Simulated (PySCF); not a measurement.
CH2N, charge -1, singlet, at a GFN2-xTB geometry (a state made from the parent by changing its charge); HF/def2-SVP (PySCF).

The PySCF input:
```python
from pyscf import gto, scf

mol = gto.Mole()
mol.atom = '''
    C    -0.45183681    0.10092825    0.01790786
    N     0.72065463   -0.16097496   -0.02856204
    H    -1.37137547   -0.66351356    0.09251009
    H    -0.96218607    1.18476876   -0.00002295
'''
mol.basis = 'def2-svp'
mol.charge = -1
mol.verbose = 4
mol.build()

mf = scf.RHF(mol)
mf.damp = 0.5
mf.diis_start_cycle = 5
mf.kernel()
```

The log (banner, timings and long lists left out):

```
PySCF version 2.14.0

[INPUT] verbose = 4
[INPUT] num. atoms = 4
[INPUT] num. electrons = 16
[INPUT] charge = -1
[INPUT] spin (= nelec alpha-beta = 2S) = 0
[INPUT] symmetry False subgroup None
[INPUT] Mole.unit = angstrom
[INPUT] Symbol           X                Y                Z      unit          X                Y                Z       unit  Magmom
[INPUT]  1 C     -0.451836810000   0.100928250000   0.017907860000 AA   -0.853847823897   0.190726750732   0.033840950877 Bohr   0.0
[INPUT]  2 N      0.720654630000  -0.160974960000  -0.028562040000 AA    1.361839881100  -0.304198587313  -0.053974433159 Bohr   0.0
[INPUT]  3 H     -1.371375470000  -0.663513560000   0.092510090000 AA   -2.591524052247  -1.253858908335   0.174818733859 Bohr   0.0
[INPUT]  4 H     -0.962186070000   1.184768760000  -0.000022950000 AA   -1.818268153172   2.238888477341  -0.000043369215 Bohr   0.0

nuclear repulsion = 27.5031872429258
number of shells = 18
number of NR pGTOs = 62
number of NR cGTOs = 38
basis = def2-svp
ecp = {}

******** <class 'pyscf.scf.hf.RHF'> ********
method = RHF
initial guess = minao
damping factor = 0.5
level_shift factor = 0
DIIS = <class 'pyscf.scf.diis.CDIIS'>
diis_start_cycle = 5
diis_space = 8
diis_damp = 0
SCF conv_tol = 1e-09
SCF conv_tol_grad = None
SCF max_cycles = 50
direct_scf = True
direct_scf_tol = 1e-13
Set gradient conv threshold to 3.16228e-05
Initial guess from minao.
init E= -93.2630015024306
  HOMO = -0.168390156720286  LUMO = 0.066304085551804  gap/eV = 6.38636
cycle= 1 E= -93.2054635561781  delta_E= 0.0575  |g|= 0.557  |ddm|= 2.05
  HOMO = -0.0507768779867526  LUMO = 0.266318293707448  gap/eV = 8.62860
cycle= 2 E= -93.2857929637076  delta_E= -0.0803  |g|= 0.134  |ddm|= 0.62
  HOMO = -0.0322326426566564  LUMO = 0.335705939467057  gap/eV = 10.01212
cycle= 3 E= -93.2911976879515  delta_E= -0.0054  |g|= 0.0844  |ddm|= 0.139
  HOMO = -0.0255937026038251  LUMO = 0.369797481463823  gap/eV = 10.75914
cycle= 4 E= -93.2935193669203  delta_E= -0.00232  |g|= 0.056  |ddm|= 0.0821
  HOMO = -0.021874949007143  LUMO = 0.404188073028441  gap/eV = 11.59377
cycle= 5 E= -93.2953246787029  delta_E= -0.00181  |g|= 0.0224  |ddm|= 0.103
  HOMO = -0.0255241247980513  LUMO = 0.405168190635674  gap/eV = 11.71973
cycle= 6 E= -93.2957182766582  delta_E= -0.000394  |g|= 0.0118  |ddm|= 0.0461
  HOMO = -0.0280419410594352  LUMO = 0.406360821503115  gap/eV = 11.82070
cycle= 7 E= -93.2958855051474  delta_E= -0.000167  |g|= 0.00293  |ddm|= 0.0482
  HOMO = -0.028578776481651  LUMO = 0.406262952063968  gap/eV = 11.83265
cycle= 8 E= -93.2958959634249  delta_E= -1.05e-05  |g|= 0.00174  |ddm|= 0.0125
  HOMO = -0.0288651850511012  LUMO = 0.406490282073846  gap/eV = 11.84663
cycle= 9 E= -93.295897803894  delta_E= -1.84e-06  |g|= 0.000365  |ddm|= 0.00704
  HOMO = -0.0287953043974656  LUMO = 0.406503610609994  gap/eV = 11.84509
cycle= 10 E= -93.2958978670178  delta_E= -6.31e-08  |g|= 0.000118  |ddm|= 0.000886
  HOMO = -0.0288396731008462  LUMO = 0.406509443971304  gap/eV = 11.84645
cycle= 11 E= -93.2958978785362  delta_E= -1.15e-08  |g|= 2.3e-05  |ddm|= 0.000653
  HOMO = -0.028838939803042  LUMO = 0.406509381580072  gap/eV = 11.84643
cycle= 12 E= -93.2958978787646  delta_E= -2.28e-10  |g|= 2.08e-06  |ddm|= 7.45e-05
  HOMO = -0.0288385551549935  LUMO = 0.406509423909929  gap/eV = 11.84642
Extra cycle  E= -93.2958978787665  delta_E= -1.9e-12  |g|= 7.88e-07  |ddm|= 5.54e-06
converged SCF energy = -93.2958978787665
```
